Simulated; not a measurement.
Species: neutral seaborgium. Configuration: [Rn] 5f14 6d4 7s2.

Method: scalar-relativistic Kohn-Sham, PBE, spin-unpolarised, spherical densities, point nucleus; hard spherical wall at 20 bohr; computed with a radial shooting solver on a logarithmic mesh with Libxc functionals.

Energy parts (hartree):
total: -40534.2339
kinetic: 51909.2881
electron-nucleus: -106507.6017
Hartree: 14679.3373
exchange-correlation: -615.2577

Orbitals (lengths in bohr, moments of r in powers of bohr; <r^-3> diverges for s and p1/2):
[
 {"orbital": "1s", "occ.": "2", "eigenvalue (hartree)": "-6120.046", "<r^4>": "8.657e-08", "<r>": "0.01081", "<r^-3>": "-"},
 {"orbital": "2s", "occ.": "2", "eigenvalue (hartree)": "-1213.158", "<r^4>": "0.00001096", "<r>": "0.04540", "<r^-3>": "-"},
 {"orbital": "2p", "occ.": "6", "eigenvalue (hartree)": "-940.7046", "<r^4>": "0.00001217", "<r>": "0.04466", "<r^-3>": "89420"},
 {"orbital": "3s", "occ.": "2", "eigenvalue (hartree)": "-319.6796", "<r^4>": "0.0003880", "<r>": "0.1180", "<r^-3>": "-"},
 {"orbital": "3p", "occ.": "6", "eigenvalue (hartree)": "-246.4619", "<r^4>": "0.0005381", "<r>": "0.1263", "<r^-3>": "22980"},
 {"orbital": "3d", "occ.": "10", "eigenvalue (hartree)": "-197.6605", "<r^4>": "0.0004272", "<r>": "0.1159", "<r^-3>": "2178"},
 {"orbital": "4s", "occ.": "2", "eigenvalue (hartree)": "-88.19401", "<r^4>": "0.007362", "<r>": "0.2524", "<r^-3>": "-"},
 {"orbital": "4p", "occ.": "6", "eigenvalue (hartree)": "-64.49414", "<r^4>": "0.01138", "<r>": "0.2796", "<r^-3>": "6500"},
 {"orbital": "4d", "occ.": "10", "eigenvalue (hartree)": "-45.89571", "<r^4>": "0.01388", "<r>": "0.2887", "<r^-3>": "576.0"},
 {"orbital": "4f", "occ.": "14", "eigenvalue (hartree)": "-27.83804", "<r^4>": "0.01323", "<r>": "0.2762", "<r^-3>": "134.5"},
 {"orbital": "5s", "occ.": "2", "eigenvalue (hartree)": "-21.39121", "<r^4>": "0.1127", "<r>": "0.5046", "<r^-3>": "-"},
 {"orbital": "5p", "occ.": "6", "eigenvalue (hartree)": "-13.66647", "<r^4>": "0.2007", "<r>": "0.5795", "<r^-3>": "1766"},
 {"orbital": "5d", "occ.": "10", "eigenvalue (hartree)": "-7.09850", "<r^4>": "0.3660", "<r>": "0.6617", "<r^-3>": "134.4"},
 {"orbital": "6s", "occ.": "2", "eigenvalue (hartree)": "-3.35269", "<r^4>": "2.391", "<r>": "1.077", "<r^-3>": "-"},
 {"orbital": "6p", "occ.": "6", "eigenvalue (hartree)": "-1.47998", "<r^4>": "6.715", "<r>": "1.371", "<r^-3>": "293.0"},
 {"orbital": "5f", "occ.": "14", "eigenvalue (hartree)": "-1.08958", "<r^4>": "1.464", "<r>": "0.8628", "<r^-3>": "19.73"},
 {"orbital": "7s", "occ.": "2", "eigenvalue (hartree)": "-0.25364", "<r^4>": "163.4", "<r>": "2.986", "<r^-3>": "-"},
 {"orbital": "6d", "occ.": "4", "eigenvalue (hartree)": "-0.13430", "<r^4>": "96.09", "<r>": "2.368", "<r^-3>": "8.787"},
 {"orbital": "7p", "occ.": "0", "eigenvalue (hartree)": "-0.04294", "<r^4>": "1712", "<r>": "5.128", "<r^-3>": "13.87"}
]

The highest occupied level is 6d at -3.655 eV. The density falls to 0.001 e/bohr^3 at r = 4.81 bohr. Summed over all electrons, <r^2> = 86.04 bohr^2, which gives a Langevin (diamagnetic) susceptibility term of -68.1 x 10^-6 cm^3/mol.

Cost: the run behind this took 0.32 s on one thread (processor not recorded).
